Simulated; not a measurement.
Consider the formal exchange of groups at a B–F bond: `C#CBF` + `[SiH3][SeH]` → `C#CB[SiH2][SeH]` + H–F.

Program: an electronic-structure code. Geometries: PBE0-D4/def2-TZVP. ΔE: electronic, gas phase. CCSD(T)/CBS is the MP2 limit (def2-TZVPP, def2-QZVPP) plus CCSD(T) − MP2 in def2-TZVPP, frozen cores. This one scheme is used for every species. DFT in def2-TZVPP. HSE06 is defined as in plane-wave codes. For Se outer-core shells are correlated without core-valence functions, which leaves a few kJ/mol of doubt a bond. Scalar relativity is left out up to krypton. Each species was taken in one conformer, which may not be the lowest. Close contacts that the SMILES don't draw, and that count in the energies: Se···B 2.28 Å in `C#CB[SiH2][SeH]`.

```
             level  ΔE (kJ/mol)  difference from CCSD(T)/CBS
            PBE-D4        114.8                        -26.3
         revPBE-D4        111.6                        -29.5
            B97M-V        147.9                          6.8
          HSE06-D4        124.7                        -16.4
          BHLYP-D4        168.5                         27.4
           ωB97X-V        154.9                         13.8
          PBE-QIDH        136.9                         -4.2
              BLYP        164.6                         23.5
             HSE06        133.0                         -8.1
         CAM-B3LYP        174.5                         33.4
           LC-ωPBE        148.1                          7.0
RPA@PBE/def2-TZVPP        146.9                          5.8
       HF/def2-SVP        230.4                         89.3
   CCSD/def2-TZVPP        155.9                         14.8
SCS-MP2/def2-QZVPP        151.4                         10.3
    CCSD/CBS(def2)        152.9                         11.8
       CCSD(T)/CBS        141.1                            0
```

Largest T1 diagnostic among the species: 0.015.

From r2SCAN to r2SCAN0 (25 % exact exchange), in def2-TZVPP and without D4, ΔE moves by +3.6 kJ/mol. In def2-TZVPP, CCSD(T) changes the Hartree–Fock value by −81.0 kJ/mol (the triples alone add −11.8 kJ/mol) and MP2 changes it by −92.0 kJ/mol. The D4 term adds −16.0 kJ/mol with B3LYP and −8.7 kJ/mol with PBE0; it sums over pairs of atoms, weighted by their polarisabilities, and B3LYP, whose exchange is more repulsive, gets the larger term.

B3LYP here is the variant with VWN-RPA as its local correlation; programs differ in this.

CCSD(T)/CBS has its own doubt, a few kJ/mol and more with outer-core shells, so smaller differences from it don't rank the levels.

Wall times of runs on species here (2 to 10 atoms): CCSD(T)/def2-QZVPP single point, 0.75 s on 2 threads; PBE-D4/def2-TZVPP single point (4 runs), 0.2 to 3.2 s each on 2 to 4 threads; HSE06-D4/def2-TZVPP single point, 1.4 s on 2 threads; LC-wPBE/def2-TZVPP single point, 3.4 s on 4 threads; MP2/def2-QZVPP single point (3 runs), 6.5 to 30 s each on 2 to 4 threads; PBE0-D4/def2-TZVP vibrational analysis (4 runs), 1.2 s to 3.3 min each on 2 to 4 threads. The processor was Arm Neoverse V1 (where recorded). Some hosts were shared with other jobs. The program was a development build.
